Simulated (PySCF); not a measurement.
Species: SnEt2(NCO)2, C₆H₁₀N₂O₂Sn.
Geometry (PBE0-D3(BJ)/def2-SVP, Å), atoms numbered from 1 in this order:
```
atom  x, y, z in Å
Sn1    0.2903   -0.0117    0.2398
C2    -0.0768   -0.0342    2.3459
C3    -1.5689    0.0388    2.6384
H4     0.4706    0.8157    2.7822
H5     0.3774   -0.9553    2.7430
H6    -1.7582    0.0283    3.7236
H7    -2.0155    0.9590    2.2320
H8    -2.1090   -0.8140    2.1995
C9     2.1712    0.0232   -0.7802
C10    1.9825    0.0442   -2.2899
H11    2.7349   -0.8621   -0.4470
H12    2.7144    0.9110   -0.4206
H13    2.9549    0.0594   -2.8074
H14    1.4350   -0.8431   -2.6431
H15    1.4202    0.9327   -2.6154
N16   -0.7453    1.5978   -0.4635
C17   -1.6286    2.1263   -1.0846
O18   -2.4716    2.6878   -1.6732
N19   -0.7129   -1.6269   -0.4919
C20   -1.4654   -2.2197   -1.2169
O21   -2.1860   -2.8413   -1.9003
```

Level of theory: TDDFT PBE0/def2-SVPD, vertical, gas phase, core orbitals frozen in the response, def2 core potentials past Kr in PySCF 2.14.0, density-fitted response routines. Spin–orbit coupling is left out.

Transition dipole moments from the ground state, in atomic units and in the frame of the coordinates above (overall signs are arbitrary), for the states with f of 0.002 or more among the lowest 9:

```tsv
state	E (hartree)	μx	μy	μz
S2	0.2396	0.677	0.015	-0.857
S4	0.2439	-0.009	0.526	-0.031
S6	0.2534	0.011	-0.448	-0.037
S8	0.2613	0.151	0.032	-0.040
S9	0.2619	-0.277	-0.006	0.466
```

Task: What oscillator strength does each state have?

Result: f = (2/3) ΔE |μ|² with ΔE in hartree (27.2114 eV).

```csv
state,|μ|² (au),|μ| (D),f
S2,1.192,2.78,0.190
S4,0.277,1.34,0.045
S6,0.202,1.14,0.034
S8,0.025,0.41,0.004
S9,0.294,1.38,0.051
```

Task: Which bond between heavy atoms lies closest to the direction of the S2 transition dipole?

Result: Sn1–C9, at 23° from it; next Sn1–C2 at 28°.

Task: What angle do the transition dipoles of S2 and S6 make?

Result: |cos θ| = |μa·μb| / (|μa| |μb|) = 0.07, so θ ≈ 86° (taken between 0 and 90°, since the signs are arbitrary).

Task: How is the summed strength of these states shared among x, y and z?

Result: (2/3) Σ ΔE μα² gives 0.091 for x, 0.079 for y and 0.156 for z, 0.325 in all.

Task: What peak molar absorption coefficient would the strongest computed level give as a lone Gaussian band 0.4 eV wide at half height?

Result: ε(max) = 2.175×10⁸ f / FWHM, with the width in cm⁻¹. S2: 2.175×10⁸ × 0.1904 / 3226 ≈ 13000 L mol⁻¹ cm⁻¹.

Hardware: one thread of an Arm Neoverse N1, on a shared host. Cost: 4.7 min (grids of density and orbitals included), 1.5 GiB resident at most.

One conformer stands for the species.
